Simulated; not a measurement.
Values are calculated unless marked as measured or tabulated.
All-electron atom: Hs I in [Rn] 5f14 6d6 7s2 (the NIST ground configuration).

Level of theory: Dirac Kohn-Sham, exchange-only B88, spin-unpolarised, spherical densities, finite nucleus; open shells are shared between the two j in proportion to 2j + 1; Fermi nuclear charge, rms radius 5.97 fm (estimated from 0.836 A^(1/3) + 0.57 fm) (a radial shooting solver on a logarithmic mesh with Libxc functionals).

Energy parts (eV):
part                   energy
total             -1166194.85
kinetic            1601359.00
electron-nucleus  -3171191.64
Hartree             421280.16
exchange            -17642.37

Orbitals (lengths in bohr, moments of r in powers of bohr; <r^-3> diverges for s and p1/2):
| orbital | occ. | eigenvalue (eV) | <r^-3> | <r^2> | small-component weight |
|---|---|---|---|---|---|
| 1s1/2 | 2 | -173484.4 | - | 0.0001601 | 1.88e-01 |
| 2s1/2 | 2 | -34624.10 | - | 0.002289 | 4.59e-02 |
| 2p1/2 | 2 | -33676.71 | - | 0.001497 | 4.64e-02 |
| 2p3/2 | 4 | -24842.88 | 64360 | 0.002647 | 3.60e-02 |
| 3s1/2 | 2 | -9172.568 | - | 0.01503 | 1.61e-02 |
| 3p1/2 | 2 | -8714.241 | - | 0.01319 | 1.61e-02 |
| 3p3/2 | 4 | -6596.614 | 17180 | 0.01917 | 1.30e-02 |
| 3d3/2 | 4 | -5876.789 | 3105 | 0.01408 | 1.29e-02 |
| 3d5/2 | 6 | -5498.424 | 2133 | 0.01562 | 1.22e-02 |
| 4s1/2 | 2 | -2557.322 | - | 0.06781 | 6.19e-03 |
| 4p1/2 | 2 | -2336.041 | - | 0.06607 | 6.11e-03 |
| 4p3/2 | 4 | -1741.861 | 4944 | 0.09055 | 4.91e-03 |
| 4d3/2 | 4 | -1395.845 | 867.8 | 0.08658 | 4.69e-03 |
| 4d5/2 | 6 | -1296.223 | 575.7 | 0.09369 | 4.43e-03 |
| 4f5/2 | 6 | -841.0135 | 154.5 | 0.08150 | 4.08e-03 |
| 4f7/2 | 8 | -812.1717 | 140.9 | 0.08466 | 3.97e-03 |
| 5s1/2 | 2 | -632.2486 | - | 0.2668 | 2.28e-03 |
| 5p1/2 | 2 | -535.6588 | - | 0.2789 | 2.17e-03 |
| 5p3/2 | 4 | -370.8694 | 1362 | 0.3808 | 1.70e-03 |
| 5d3/2 | 4 | -229.9187 | 212.3 | 0.4395 | 1.46e-03 |
| 5d5/2 | 6 | -206.1411 | 137.6 | 0.4778 | 1.36e-03 |
| 6s1/2 | 2 | -102.7555 | - | 1.181 | 6.23e-04 |
| 6p1/2 | 2 | -70.3001 | - | 1.390 | 5.30e-04 |
| 5f5/2 | 6 | -43.7105 | 25.04 | 0.7412 | 9.11e-04 |
| 6p3/2 | 4 | -39.8776 | 231.7 | 2.098 | 3.53e-04 |
| 5f7/2 | 8 | -39.2223 | 22.30 | 0.7819 | 8.72e-04 |
| 7s1/2 | 2 | -6.9266 | - | 9.066 | 7.80e-05 |
| 6d3/2 | 2.4 | -5.5055 | 18.14 | 4.747 | 1.65e-04 |
| 6d5/2 | 3.6 | -3.6123 | 10.32 | 5.908 | 1.36e-04 |

The highest occupied level is 6d5/2 at -3.612 eV. For comparison, the ionisation energy in NIST's Atomic Spectra Database is 7.6 eV (semi-empirical). In exact Kohn-Sham theory the highest level is minus the ionisation energy, but local and semilocal functionals leave it too shallow, through self-interaction and a potential that decays too fast; potentials with the right tail come closer. The density falls to 0.001 e/bohr^3 at r = 4.69 bohr. Summed over all electrons, <r^2> = 85.28 bohr^2, which gives a Langevin (diamagnetic) susceptibility term of -67.5 x 10^-6 cm^3/mol.

Beside tabulated values, note that spin-unpolarised runs miss the spin-polarisation part of the exchange energy of open shells.

The calculation behind this needed 0.2 s on one thread (processor not recorded).
